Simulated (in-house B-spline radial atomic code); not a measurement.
## Ionising the astatine ion At⁵⁺ with different functionals

Computed with a radial B-spline atomic code at the basis-set limit: scalar-relativistic (spin-free X2C) Hamiltonian, Fermi nucleus of rms radius 5.53912 fm, spin-polarised at highest spin, spherical fractional occupations for the functionals, and exact exchange of hybrids averaged over the configuration. The ionisation energy is the difference of two self-consistent energies, [Xe] 4f14 5d10 6s2 → [Xe] 4f14 5d10 6s1, without Breit or QED terms; ε is the level of the shell that loses the electron (its least bound occupied spin orbital). There is no spin-orbit coupling in this Hamiltonian.

| method | rung | ΔSCF (eV) | -ε(6s) (eV) |
| --- | --- | --- | --- |
| PBE0 | global hybrid | 74.25 | 69.92 |
| B3LYP | global hybrid | 74.66 | 69.93 |
| TPSSh | global hybrid | 74.14 | 69.00 |
| M06-2X | global hybrid | 74.41 | 71.51 |
| BHandHLYP | global hybrid | ? | ? |
| r2SCAN0 | global hybrid | 73.97 | 70.06 |
| B97-1 | global hybrid | 74.43 | 69.68 |
| HSE06 | range-separated hybrid | ? | ? |
| wB97X | range-separated hybrid | 74.07 | 72.38 |
| CAM-B3LYP | range-separated hybrid | 74.59 | 71.63 |
| LC-wPBE | range-separated hybrid | 74.21 | 72.87 |

**Question.** What does BHandHLYP give?

**Answer.** ΔSCF 73.96 eV, and -ε(6s) = 71.08 eV.

**Question.** What does HSE06 give?

**Answer.** ΔSCF 74.26 eV, and -ε(6s) = 69.52 eV.

**Question.** Among the functionals, which spreads more, the ΔSCF values or the orbital energies?

**Answer.** The orbital energies: ΔSCF values span about 0.70 eV and the orbital energies 3.87 eV; here energy differences depend much less on the functional than eigenvalues do.

**Question.** How do they compare with the NIST value?

**Answer.** NIST lists 72 eV ± 2 (tabulated theory, ground level to ground level). Errors run from +1.96 to +2.66 eV; all lie within about twice that uncertainty, so the table can't rank the methods.

Timing: 11 timed runs behind this took 0.91 to 3.9 s of wall time each (median 1.5 s), on one thread (processor not recorded).
